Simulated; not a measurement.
Basis sets compared for Au(NCMe)(SH) (C₂H₄AuNS). The state is a singlet with charge 0. Geometry PBE-D4/def2-SVP. The program on 4 threads of INTEL XEON PLATINUM 8581C on a shared host; times are rough, and most runs start from earlier orbitals.

```xyz
9

Au    2.081    0.700   -0.454
N     0.207    0.156    0.035
C    -0.884   -0.160    0.315
C    -2.237   -0.545    0.666
H    -2.674    0.195    1.366
H    -2.242   -1.540    1.154
H    -2.873   -0.590   -0.242
S     4.192    1.378   -0.955
H     4.430    0.406   -1.884
```

In the def2 sets Au takes a core potential; there is no spin–orbit coupling.

Binding counts from free atoms (Au doublet, N quartet, C triplet, H doublet, S triplet) in the same basis, without a counterpoise term.

| level | functions | energy (Eh) | HOMO (eV) | LUMO (eV) | binding per atom (eV) | wall time |
| --- | --- | --- | --- | --- | --- | --- |
| PBE-D4/def2-SVP | 112 | -666.8231 | -4.55 | -1.79 | 3.99 | 0.65 s |
| PBE-D4/def2-TZVP | 194 | -667.1209 | -4.70 | -1.91 | 3.97 | 1.1 s |
| r2SCAN-D4/def2-TZVP | 194 | -667.3638 | -4.86 | -1.70 | 3.85 | 2.1 s |
| PBE0-D4/def2-SVP | 112 | -666.8114 | -5.55 | -0.89 | 3.86 | 0.95 s |
| PBE0-D4/def2-TZVP | 194 | -667.1063 | -5.69 | -0.98 | 3.84 | 1.6 s |

Problem. Estimate the rows for PBE-D4/def2-TZVPD, r2SCAN-D4/def2-TZVPD, PBE0-D4/def2-TZVPD.

Solution. 
```
               level  functions  energy (Eh)  HOMO (eV)  LUMO (eV)  binding per atom (eV)  wall time
   PBE-D4/def2-TZVPD        236    -667.1235      -4.76      -1.95                   3.98      1.6 s
r2SCAN-D4/def2-TZVPD        236    -667.3659      -4.90      -1.73                   3.86      2.8 s
  PBE0-D4/def2-TZVPD        236    -667.1084      -5.74      -1.02                   3.85      2.2 s
```

Hardware used for the timed runs behind this: 4 threads of Intel Xeon Platinum 8581C. The machines were shared, and the program was a development build.
